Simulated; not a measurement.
Reactions of `CC(N)O[SiH3]`.

Isolated molecules relaxed with PBE0-D4/def2-TZVP; ΔE leaves out vibrations. CBS: MP2 limit from def2 TZ/QZ plus the TZ coupled-cluster correction, frozen cores. This one scheme is used for every species. Triplets are unrestricted, without spin–orbit coupling. def2 core potentials past Kr. For Se, Sn, Ti outer-core shells are correlated without core-valence functions, which leaves a few kJ/mol of doubt a bond. Scalar relativity is left out up to krypton. One conformer a species, not always the lowest.

Order these by ΔE at CCSD(T)/CBS, lowest first. (An estimate is asked.)
A. `CC(N)O[SiH3]` + NH₃ → `CC(N)N` + `O[SiH3]`
B. `CC(N)O[SiH3]` + `C[SiH](N)Cl` → `C[Si](N)([SiH3])Cl` + `CC(N)O`
C. `CC(N)O[SiH3]` + H₂ → `NCO[SiH3]` + CH₄
D. `CC(N)O[SiH3]` + `[OH][Ti]([F])([F])[SeH]` → `C[Se][Ti]([OH])([F])[F]` + `NCO[SiH3]`
E. `CC(N)O[SiH3]` → `[CH2]` (triplet) + `NCO[SiH3]`
F. `CC(N)O[SiH3]` + `[OH][Sn][Cl]` → `[SiH3][O][Sn][Cl]` + `CC(N)O`
G. `CC(N)O[SiH3]` → `CC(O)N[SiH3]`

C (-11.9 kcal/mol), F (-6.1 kcal/mol), A (+1.3 kcal/mol), D (+5.1 kcal/mol), G (+10.2 kcal/mol), B (+21.7 kcal/mol), E (+108.4 kcal/mol).

Largest T1 diagnostic: 0.023, for `[OH][Ti]([F])([F])[SeH]`.

Wall times of runs on species here: PBE0-D4/def2-TZVP vibrational analysis (13 runs), 0.15 s to 3.5 min each. They ran on 2 to 4 threads of various AMD EPYC, Arm Neoverse and Intel Xeon processors (where recorded), plus one NVIDIA H100 GPU for one of the runs. Some shared hosts and GPUs; development build.
